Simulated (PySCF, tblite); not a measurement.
Isomers of C5H10F2SSi. Computed values, GFN2-xTB/tblite, gas phase, harmonic and unscaled. The method is semi-empirical: single wavenumbers can be off by several per cent or more. Modes of hydrogen on silicon and sulfur can be 10 to 20 % off. One conformer each.

Electronic energies: PBE0/pcSseg-1 single points on the GFN2-xTB geometries (PySCF, gas phase).

| SMILES | electronic energy, lowest = 0 (kcal/mol) |
| --- | --- |
| CC(F)(F)[Si@@H](S)C1CC1 | 2.9 |
| C=C(C)[Si@@H](S)C(C)(F)F | 0.0 |
| CS[SiH2]/C(CF)=C(/C)F | 11.2 |

How do GFN2-xTB zero-point energies change the relative energies?

| SMILES | ZPE (kcal/mol) | of it from modes above 1550 cm⁻¹ | electronic (kcal/mol) | with ZPE, lowest = 0 (kcal/mol) | lowest mode (cm⁻¹) | rings |
| --- | --- | --- | --- | --- | --- | --- |
| C=C(C)[Si@@H](S)C(C)(F)F | 84.8 | 44.1 | 0.0 | 0.0 | 28 | 0 |
| CC(F)(F)[Si@@H](S)C1CC1 | 85.9 | 41.9 | 2.9 | 4.1 | 24 | 1 |
| CS[SiH2]/C(CF)=C(/C)F | 85.3 | 43.5 | 11.2 | 11.8 | 20 | 0 |

The zero-point energies span 1.1 kcal/mol, from `C=C(C)[Si@@H](S)C(C)(F)F` to `CC(F)(F)[Si@@H](S)C1CC1`. The order is unchanged.

And how do the electronic energies of GFN2-xTB itself compare?

`C=C(C)[Si@@H](S)C(C)(F)F` 5.9; `CC(F)(F)[Si@@H](S)C1CC1` 2.1; `CS[SiH2]/C(CF)=C(/C)F` 0.0 kcal/mol, lowest = 0. Against the energies above, taken from the same isomer `C=C(C)[Si@@H](S)C(C)(F)F`, the largest difference is 17.1 kcal/mol.

Wall time of the runs with 19 atoms in the input: PBE0/pcSseg-1 NMR shielding in PySCF (3 runs), 49 to 55 s each. They ran on one thread of Arm Neoverse V1. Each time covers all that its run computed. The hosts were shared with other jobs, which can slow a run.
